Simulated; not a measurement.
Reactions of CH8FNOSi2 (`CO[Si](N)(F)[SiH3]`).

Gas-phase electronic energies from the program, PBE0-D4/def2-TZVP geometries. CCSD(T)/CBS adds triple-zeta CCSD(T) − MP2 to the extrapolated MP2 energy (def2 sets, frozen cores). This one scheme is used for every species. Functionals use def2-TZVPP. def2 core potentials past Kr. For Ge, Mg, Sn outer-core shells are correlated without core-valence functions, which leaves a few kJ/mol of doubt a bond. Scalar relativity is left out up to krypton. One conformer a species, not always the lowest.

```json
{"reaction": "`CO[Si](N)(F)[SiH3]` + `OC1[SiH2]S1` → `[SiH3]OC1[SiH2]S1` + `CO[SiH](N)F`", "HF/CBS(def2) (kJ/mol)": "-111", "CCSD/CBS(def2) (kJ/mol)": "-92", "ωB97M-V (kJ/mol)": "-91", "PBE-D4 (kJ/mol)": "-62", "CCSD(T)/CBS(def2) (kJ/mol)": "-90"}
{"reaction": "`CO[Si](N)(F)[SiH3]` + `[OH][MgH]` → `[MgH][O][SiH3]` + `CO[SiH](N)F`", "HF/CBS(def2) (kJ/mol)": "-166", "CCSD/CBS(def2) (kJ/mol)": "-136", "ωB97M-V (kJ/mol)": "-131", "PBE-D4 (kJ/mol)": "-102", "CCSD(T)/CBS(def2) (kJ/mol)": "-132"}
{"reaction": "`CO[Si](N)(F)[SiH3]` + H₂ → `CO[SiH](F)[SiH3]` + NH₃", "HF/CBS(def2) (kJ/mol)": "39", "CCSD/CBS(def2) (kJ/mol)": "51", "ωB97M-V (kJ/mol)": "56", "PBE-D4 (kJ/mol)": "52", "CCSD(T)/CBS(def2) (kJ/mol)": "54"}
{"reaction": "`CO[Si](N)(F)[SiH3]` + `CBNC` → `CNB(C)[SiH3]` + `CO[SiH](N)F`", "HF/CBS(def2) (kJ/mol)": "13", "CCSD/CBS(def2) (kJ/mol)": "10", "ωB97M-V (kJ/mol)": "10", "PBE-D4 (kJ/mol)": "15", "CCSD(T)/CBS(def2) (kJ/mol)": "10"}
{"reaction": "`CO[Si](N)(F)[SiH3]` + H–F → `N[Si](F)(F)[SiH3]` + CH₃OH", "HF/CBS(def2) (kJ/mol)": "-52", "CCSD/CBS(def2) (kJ/mol)": "-38", "ωB97M-V (kJ/mol)": "-40", "PBE-D4 (kJ/mol)": "-38", "CCSD(T)/CBS(def2) (kJ/mol)": "-36"}
{"reaction": "`CO[Si](N)(F)[SiH3]` → `CO[Si]F` + `N[SiH3]`", "HF/CBS(def2) (kJ/mol)": "142", "CCSD/CBS(def2) (kJ/mol)": "156", "ωB97M-V (kJ/mol)": "142", "PBE-D4 (kJ/mol)": "159", "CCSD(T)/CBS(def2) (kJ/mol)": "157"}
{"reaction": "`CO[Si](N)(F)[SiH3]` + `[SiH2]1[SiH2][GeH2]1` → `CO[SiH](N)[SiH3]` + `F[SiH]1[SiH2][GeH2]1`", "HF/CBS(def2) (kJ/mol)": "60", "CCSD/CBS(def2) (kJ/mol)": "56", "ωB97M-V (kJ/mol)": "54", "PBE-D4 (kJ/mol)": "49", "CCSD(T)/CBS(def2) (kJ/mol)": "55"}
{"reaction": "`CO[Si](N)(F)[SiH3]` + `[OH][SnH2][Cl]` → `[SiH3][O][SnH2][Cl]` + `CO[SiH](N)F`", "HF/CBS(def2) (kJ/mol)": "-145", "CCSD/CBS(def2) (kJ/mol)": "-118", "ωB97M-V (kJ/mol)": "-113", "PBE-D4 (kJ/mol)": "-80", "CCSD(T)/CBS(def2) (kJ/mol)": "-113"}
{"reaction": "`CO[Si](N)(F)[SiH3]` + `F[SiH3]` → `CO[SiH](F)[SiH3]` + `N[SiH2]F`", "HF/CBS(def2) (kJ/mol)": "-1", "CCSD/CBS(def2) (kJ/mol)": "1", "ωB97M-V (kJ/mol)": "1", "PBE-D4 (kJ/mol)": "1", "CCSD(T)/CBS(def2) (kJ/mol)": "1"}
{"reaction": "`CO[Si](N)(F)[SiH3]` → `CO[Si]N` + `F[SiH3]`", "HF/CBS(def2) (kJ/mol)": "135", "CCSD/CBS(def2) (kJ/mol)": "150", "ωB97M-V (kJ/mol)": "142", "PBE-D4 (kJ/mol)": "157", "CCSD(T)/CBS(def2) (kJ/mol)": "151"}
```

Largest T1 diagnostic: 0.014, for `CO[Si]F`.

Wall-clock times of runs on species here (2 to 15 atoms): PBE-D4/def2-TZVPP single point (24 runs), 0.1 to 3.6 s each on 2 to 4 threads, plus one NVIDIA H100 GPU for 2 of the runs; PBE0-D4/def2-TZVPP single point (24 runs), 0.05 to 4.8 s each on 2 to 4 threads, plus one NVIDIA H100 GPU for 2 of the runs; B97M-V/def2-TZVPP single point (21 runs), 0.15 to 13 s each on 2 to 4 threads; PBE0-D4/def2-TZVP relaxation (24 runs), 0.15 to 54 s each on 2 to 4 threads, plus one NVIDIA H100 GPU for 2 of the runs; CCSD(T)/def2-TZVPP single point (24 runs), 0.1 s to 17 min each on 2 to 4 threads, plus one NVIDIA H100 GPU for 2 of the runs; PBE0-D4/def2-TZVP vibrational analysis (21 runs), 0.15 s to 4.3 min each on 2 to 4 threads. They ran on various AMD EPYC, Arm Neoverse and Intel Xeon processors (where recorded). Some hosts and some GPUs were shared, so the times are rough. The program was a development build.
